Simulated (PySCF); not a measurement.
Geometry (Å), atoms numbered from 1 in this order:
```xyz
16

Pt    0.2779   -0.1993   -0.6762
C    -0.7566   -0.2637    1.3100
C    -0.2895    1.1111    1.5015
C     1.0839    1.0987    1.4390
C     1.5157   -0.2852    1.2351
C     0.3815   -1.1299    1.3456
H    -1.7932   -0.5879    1.4054
H    -0.9298    1.9896    1.5706
H     1.7441    1.9650    1.4429
H     2.5528   -0.6152    1.1856
H     0.3753   -2.2182    1.3629
I     2.1962   -0.0209   -2.4764
P    -1.2468   -0.2056   -2.2837
H    -0.8703    0.2247   -3.5799
H    -2.4341    0.5541   -2.1014
H    -1.8415   -1.4514   -2.6147
```

Geometry: PBE0-D3(BJ)/def2-SVP; GIAO absolute shieldings from PySCF 2.14.0 with density-fitted response routines, gas phase, scalar relativity only through the core potential, averaged over equivalent atoms.

At B3LYP/pcSseg-1 (def2-TZVP on I, def2-TZVP on Pt) (239 basis functions, 3 min wall time on 1 thread of an Intel Xeon, shared host):
| atoms | σ (ppm) |
| --- | --- |
| C2/C3/C4/C5/C6 | 73.8 |
| H7/H8/H9/H10/H11 | 25.71 |
| H14/H15/H16 | 26.63 |
| P13 | 417.8 |

Problem. What do these become at PBE0/pcSseg-1 (def2-TZVP on I, def2-TZVP on Pt)?

Solution. 
```
           atoms  σ at PBE0/pcSseg-1 (def2-TZVP on I, def2-TZVP on Pt)  change
  C2/C3/C4/C5/C6                                                  79.4    +5.6
H7/H8/H9/H10/H11                                                 25.50   -0.21
     H14/H15/H16                                                 26.50   -0.13
             P13                                                 440.3   +22.5
```

The largest change is at P13 (phosphorus bonded to Pt, 3 H). Cost: 239 basis functions, 4 min wall time (3.6 min CPU) on 1 thread of an Intel Xeon, shared host.

I, Pt is described by an effective core potential, so it has no shielding of its own here; spin–orbit effects on the atoms bonded to it, which can be large, are absent, and the values of these neighbours are rough. The averaged C atoms aren't alike in the static structure (σ from 55 to 96 ppm); the average presumes fast exchange among these sites.
